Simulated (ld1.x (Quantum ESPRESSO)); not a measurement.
# PBE TM dataset for Se (Z = 34), scalar-relativistic all-electron reference.

The input file (ld1.x (Quantum ESPRESSO) 7.5):

```
&input
   title='Se', zed=34., rel=1, dft='PBE', iswitch=3,
   config='[Ar] 3d10 4s1 4p5',
   nld=3, rlderiv=1.40, eminld=-13.0, emaxld=5.0, deld=0.04
 /
 &inputp
   pseudotype=2, tm=.true., lloc=0,
   nlcc=.false.,
   file_pseudopw='Se.UPF', file_wfcaegen='ae.wfc', file_wfcncgen='nc.wfc', file_beta='beta', file_chi='chi'
 /
3
3P  2  1   6.00   0.00  0.90  0.90  0.0
3D  3  2  10.00   0.00  0.60  0.60  0.0
4S  1  0   1.00   0.00  1.30  1.30  0.0
 &test
   configts(1)='3p6 3d10 4s1 4p5'
 /
```

Command:

```bash
ld1.x < Se.in > Se.out
```

The program printed (shortened: banner, matrices, multipoles, cross overlaps and the repeated all-electron block are left out):

```
[... start of the log left out ...]
       (This warning will only be printed once per wavefunction)

     Message from routine run_pseudo:
     Warning: convergence not achieved
     Computing logarithmic derivative in   1.40834
     Computing the partial wave expansion
       no projector for channel:   0
     R is outside the sphere for l=    1 j= 0.00
     R is outside the sphere for l=    2 j= 0.00

     ---------------------- Testing the pseudopotential ----------------------

     Se
     scalar relativistic calculation

     atomic number is 34.00   valence charge is 22.00
     dft =PBE   lsd =0 sic =0 latt =0  beta=0.20 tr2=1.0E-14
     mesh =1211 r(mesh) =  99.34906 xmin = -7.00 dx = 0.01250

     n l     nl             e AE (Ry)        e PS (Ry)    De AE-PS (Ry)
     2 1     3P   1( 6.00)      -11.36346       -7.75090       -3.61256  !
     3 2     3D   1(10.00)       -4.02159       -1.07428       -2.94732  !
     1 0     4S   1( 1.00)       -1.33128       -0.00000       -1.33128  !
     3 1     4P   1( 5.00)       -0.52385       -0.00100       -0.52286  !

     eps = 2.9E+00  iter =201

     Etot =   -4859.131139 Ry,   -2429.565570 Ha,  -66111.847122 eV
     Etotps =   -59.035725 Ry,     -29.517863 Ha,    -803.221964 eV

     Ekin =      -5.653675 Ry,      -2.826838 Ha,     -76.922170 eV
     Encl =     -53.344696 Ry,     -26.672348 Ha,    -725.791568 eV
     Ehrt =       2.446618 Ry,       1.223309 Ha,      33.287939 eV
     Ecxc =      -2.483972 Ry,      -1.241986 Ha,     -33.796166 eV

     ---------------------- End of pseudopotential test ----------------------
```

The run took about 1.9 s on one core of a shared server CPU.
